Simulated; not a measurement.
Reactions of `B[O][AlH][NH2]`.

Program: an electronic-structure code. Geometries: PBE0-D4/def2-TZVP. ΔE: electronic, gas phase. CCSD(T)/CBS is the MP2 limit (def2-TZVPP, def2-QZVPP) plus CCSD(T) − MP2 in def2-TZVPP, frozen cores. This one scheme is used for every species. Functionals use def2-TZVPP. For Ga, Se outer-core shells are correlated without core-valence functions, which leaves a few kJ/mol of doubt a bond. Scalar relativity is left out up to krypton. Each species was taken in one conformer, which may not be the lowest. Close contacts that the SMILES don't draw, and that count in the energies: S···B 2.15 Å in `CBCS`.

```tsv
reaction	CCSD(T)/CBS(def2) (eV)
`B[O][AlH][NH2]` + `C=N` → `C=[N][AlH][NH2]` + `BO`	?
`B[O][AlH][NH2]` + `O[SiH](O)[SiH3]` → `BO[SiH](O)[SiH3]` + `[NH2][AlH][OH]`	0.05
`B[O][AlH][NH2]` + `FC([SiH3])S` → `BSC(F)[SiH3]` + `[NH2][AlH][OH]`	0.48
`B[O][AlH][NH2]` + SiH₄ → `[NH2][AlH][SiH3]` + `BO`	1.36
`B[O][AlH][NH2]` + `O[SiH2]F` → `BO[SiH2]F` + `[NH2][AlH][OH]`	0.10
`B[O][AlH][NH2]` + `CBCS` → `B[O][AlH][CH2]S` + `CBN`	-0.19
`B[O][AlH][NH2]` + `C[CH](C)[GaH2]` → `C[CH](C)[AlH][NH2]` + `B[O][GaH2]`	0.78
`B[O][AlH][NH2]` + `C=NB[SiH3]` → `C=N[BH][AlH][NH2]` + `BO[SiH3]`	?
`B[O][AlH][NH2]` + `N[Si](N)(O)O` → `B[O][AlH][OH]` + `N[Si](N)(N)O`	?
`B[O][AlH][NH2]` + `[Cl][Al]([Cl])[SeH]` → `[NH2][AlH][SeH]` + `B[O][Al]([Cl])[Cl]`	0.06
```

(1) Fill in the missing values. (Estimate.)

Largest T1 diagnostic: 0.017, for `C=N[BH][AlH][NH2]`.

## Answers

(1) The calculation gave: `B[O][AlH][NH2]` + `C=N` → `C=[N][AlH][NH2]` + `BO`: +0.74 eV; `B[O][AlH][NH2]` + `C=NB[SiH3]` → `C=N[BH][AlH][NH2]` + `BO[SiH3]`: +0.67 eV; `B[O][AlH][NH2]` + `N[Si](N)(O)O` → `B[O][AlH][OH]` + `N[Si](N)(N)O`: +0.01 eV.

Wall times of runs on species here (5 to 15 atoms): PBE0-D4/def2-TZVPP single point (28 runs), 0.45 to 7 s each on 2 to 4 threads, plus one NVIDIA H100 GPU for one of the runs; PBE0-D4/def2-TZVP vibrational analysis (26 runs), 9 s to 3.7 min each on 2 to 4 threads, plus one NVIDIA H100 GPU for 2 of the runs. They ran on various AMD EPYC, Arm Neoverse and Intel Xeon processors (where recorded). Some hosts and some GPUs were shared, so the times are rough. The program was a development build.
